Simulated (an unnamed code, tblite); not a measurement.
Species of one formula, C₃H₁₁GeN (singlet), each relaxed with PBE0-D4/def2-SVP in the unnamed code.

The xTB rows come from tblite. HSE06 is defined as in plane-wave codes, on full-range PBE exchange. Correlated methods freeze 13 core orbitals; core or outer-core shells of Ge are correlated, in sets that lack core-valence functions.

Other spin states weren't relaxed.

A:

```csv
atom,x (Å),y (Å),z (Å)
C1,-0.035,-1.516,-0.746
C2,0.564,0.064,1.020
C3,-0.778,0.304,1.707
Ge4,0.353,1.155,-1.595
N5,0.507,-0.227,-0.396
H6,0.489,-2.314,-0.187
H7,-1.120,-1.635,-0.544
H8,0.119,-1.718,-1.818
H9,1.084,-0.774,1.524
H10,1.209,0.947,1.169
H11,-0.639,0.519,2.778
H12,-1.307,1.160,1.258
H13,-1.438,-0.575,1.629
H14,-1.087,1.715,-1.743
H15,0.805,0.615,-2.965
H16,1.274,2.281,-1.090
```

B:

```
atom   x (Å)   y (Å)   z (Å)
  C1  -0.553   1.821   1.270
  C2   1.419  -0.470  -1.070
  C3  -0.903  -1.124  -1.137
 Ge4  -0.021  -0.062   1.338
  N5   0.240  -0.815  -0.322
  H6  -1.128  -0.894   2.017
  H7   1.321  -0.199   2.086
  H8  -0.695   2.218   2.286
  H9  -1.498   1.934   0.718
 H10   0.219   2.422   0.767
 H11   1.696  -1.289  -1.760
 H12   2.276  -0.311  -0.396
 H13   1.308   0.447  -1.690
 H14  -1.752  -1.446  -0.513
 H15  -1.253  -0.275  -1.765
 H16  -0.674  -1.958  -1.829
```

C:

Cartesian coordinates in Å:
```
C 1.419 0.452 1.742
C 0.541 1.429 -1.187
C -1.618 -1.578 -0.737
Ge -0.028 0.492 0.438
N -0.520 -1.256 0.141
H -1.288 1.189 1.002
H 1.703 1.473 2.037
H 2.308 -0.039 1.317
H 1.110 -0.101 2.640
H 0.760 2.485 -0.968
H -0.248 1.395 -1.954
H 1.448 0.966 -1.604
H 0.260 -1.899 0.044
H -1.958 -2.616 -0.580
H -2.480 -0.930 -0.509
H -1.410 -1.463 -1.822
```

D:

```xyz
16

C     0.005   -1.113    2.631
C    -0.059    1.283   -1.088
C    -0.370    0.507   -2.361
Ge    0.682   -0.710    0.852
N    -0.386    0.610    0.151
H     0.727   -2.015    0.010
H     2.106   -0.118    0.887
H     0.640   -1.861    3.125
H    -1.017   -1.517    2.571
H    -0.014   -0.200    3.242
H    -1.383    0.435    0.244
H    -0.584    2.257   -1.119
H     1.016    1.535   -1.066
H     0.186   -0.444   -2.395
H    -0.107    1.087   -3.261
H    -1.444    0.265   -2.422
```

Estimate which lies lowest at each level, and how far above it the others are (kcal/mol).


```csv
level,A,B,C,D
GFN1-xTB,11.9,18.8,9.4,0.0
GFN2-xTB,0.0,5.3,8.2,1.2
HF/STO-3G,20.6,11.8,0.0,8.6
HF/def2-SVP,16.4,11.5,0.0,3.7
HF/def2-TZVP,20.1,13.8,0.0,5.0
PBE-D4/def2-SVP,15.2,10.5,0.0,3.9
PBE-D4/def2-TZVP,19.8,13.3,0.0,5.8
r2SCAN-D4/def2-TZVP,21.0,14.2,0.0,6.1
PBE0-D4/def2-SVP,16.1,11.3,0.0,4.1
PBE0-D4/def2-TZVP,20.3,13.8,0.0,5.8
r2SCAN0-D4/def2-TZVP,21.1,14.4,0.0,6.0
HSE06-D4/def2-TZVP,20.4,13.8,0.0,5.8
MP2/def2-SVP,15.6,11.3,0.0,3.7
MP2/def2-TZVP,22.8,15.0,0.0,7.3
CCSD/def2-SVP,14.2,10.5,0.0,3.1
CCSD(T)/def2-SVP,13.7,10.2,0.0,2.9
```
Point groups (tolerance 0.1 Å): A not assigned, B Cs, C not assigned, D not assigned. From def2-SVP to def2-TZVP the PBE0 values move by up to 4.2 kcal/mol, so results in the small set are rough.

Cost (inputs of 16 atoms), wall time on Arm Neoverse V1, for example: PBE0-D4/def2-SVP single point in the unnamed code (4 runs), 1.9 to 2.2 s each on 4 threads; PBE-D4/def2-TZVP single point in the unnamed code (4 runs), 3 to 3.2 s each on 4 threads; PBE0-D4/def2-TZVP single point in the unnamed code (4 runs), 4 to 4.8 s each on 4 threads; r2SCAN-D4/def2-TZVP single point in the unnamed code (4 runs), 5 to 5.5 s each on 4 threads; CCSD(T)/def2-SVP single point in the unnamed code (4 runs), 30 to 31 s each on 4 threads. Each time covers all that its run computed. The hosts were shared with other jobs. The unnamed code was a development build.
